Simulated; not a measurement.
Kinetic energies: the exact non-interacting value of the Kohn-Sham orbitals and orbital-free approximations, as 100 (|E| - |E exact|)/|E exact|, negative where the magnitude is too small. Species: Hs+ [Rn] 5f14 6d5 7s2; Ac+ [Rn] 7s2; Rb36+ 1s1. All-electron calculation, non-relativistic Kohn-Sham, PBE, spin-polarised, spherical densities, point nucleus. Program: a radial shooting solver on a logarithmic mesh with Libxc functionals. Every spin shell is full or empty, so the densities are truly spherical. Functionals are evaluated on that one density, not self-consistently.

exact (hartree): Hs+ 37552.5; Ac+ 23720.9; Rb36+ 684.258
Thomas-Fermi: Hs+ -4.18; Ac+ -4.45; Rb36+ -8.23
von Weizsacker: Hs+ -68.01; Ac+ -65.85; Rb36+ 0.00
TF + vW: Hs+ +27.81; Ac+ +29.71; Rb36+ +91.77
TF + vW/9: Hs+ -0.62; Ac+ -0.65; Rb36+ +2.88
TF + vW/5: Hs+ +2.22; Ac+ +2.38; Rb36+ +11.77
APBEK: Hs+ +0.06; Ac+ +0.06; Rb36+ +2.20
Perdew 92: Hs+ -0.62; Ac+ -0.64; Rb36+ +2.90
Thakkar: Hs+ -0.85; Ac+ -0.79; Rb36+ +2.55
Pearson: Hs+ -0.74; Ac+ -0.79; Rb36+ -2.22
LKT: Hs+ +14.23; Ac+ +15.30; Rb36+ +62.78
DePristo-Kress: Hs+ -0.19; Ac+ -0.19; Rb36+ +3.08
Ernzerhof: Hs+ -0.44; Ac+ -0.45; Rb36+ +6.85

Time and hardware: 3 timed runs behind this took 0.04 to 0.34 s of wall time each, on one thread (processor not recorded).
